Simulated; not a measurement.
Effect of the nuclear size on neutral meitnerium, [Rn] 5f14 6d7 7s2. Method: Dirac Kohn-Sham, relativistic LDA (MacDonald-Vosko exchange, VWN5 correlation), spin-unpolarised, spherical densities, finite nucleus; open shells are shared between the two j in proportion to 2j + 1; Fermi nuclear charge, rms radius 6.02 fm; computed with a radial shooting solver on a logarithmic mesh with Libxc functionals. The rms radius is varied about that value; shifts are against it.

rms radius (fm)  total energy shift (eV)  density at nucleus (e/bohr^3)  1s1/2 shift (meV)  2s1/2 shift (meV)  6s1/2 shift (meV)  6p1/2 shift (meV)  7s1/2 shift (meV)  6d5/2 shift (meV)  7p1/2 (empty) shift (meV)
4.8277                              -719                      3.162e+07            -258000             -53000               -241              -22.8              -22.6               10.0                       1.82
5.514                               -308                       2.82e+07            -111000             -22700               -103              -9.80              -9.65               4.29                      0.779
6.0196                                 0                      2.615e+07              0.000              0.000              0.000              0.000              0.000              0.000                      0.000
6.4109                               241                      2.477e+07              86600              17700               80.6               7.72               7.53              -3.36                     -0.607
6.76                                 457                      2.366e+07             164000              33600                153               14.7               14.3              -6.38                      -1.15

Slopes of the eigenvalues against <r^2> in GHz/fm^2, as finite differences over the two radii next to the reference (eigenvalue slopes, not the field-shift constants of lines): 1s1/2 4460000, 2s1/2 913000, 6s1/2 4150, 6p1/2 396, 7s1/2 388, 6d5/2 -173, 7p1/2 (empty) -31.3.

Timing: 5 timed runs behind this took 0.3 s of wall time each, on one thread of Arm Neoverse N1. The hosts were shared with other jobs.
